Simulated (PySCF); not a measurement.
# Ionisation energy of Fm⁹⁵⁺ by level of theory

Fm⁹⁵⁺ [He] 2s2 2p1 [2p1/2^1, M_J = 1/2] → Fm⁹⁶⁺ [He] 2s2, as a difference of total energies. Calculation: PySCF 2.14, in an uncontracted even-tempered set (16 s from 100 bohr⁻², ratio 2.4; 14 p from 140 bohr⁻², ratio 2.4; 5 d from 430 bohr⁻², ratio 2.6; 4 f from 640 bohr⁻², ratio 2.6); the two-component X2C-1e Hamiltonian. Correlated levels: nothing frozen; the 26 highest virtual spinors dropped. "Screened" scales the spin-orbit matrix elements by Boettger's factors to mimic the two-electron term; Breit and QED terms are absent.

```csv
method,ionisation energy (eV)
GHF (spin-free),34444.8
GMP2 (spin-free),34445.3
GHF (screened spin-orbit),39162.4
GMP2 (screened spin-orbit),39159.1
```

**Question.** How much does correlation contribute at GMP2 (screened spin-orbit)?

**Answer.** 39159.1 − (39162.4) = -3.3 eV, measured against GHF (screened spin-orbit).

For this ion Breit and QED terms and the two-electron picture change, all absent here, outweigh the correlation shift from GHF to GMP2.

The spin-free rows lack the spin-orbit shift.

For comparison: 39100 ± 400 eV (theoretical estimate listed by NIST; NIST Atomic Spectra Database, ionization energies).
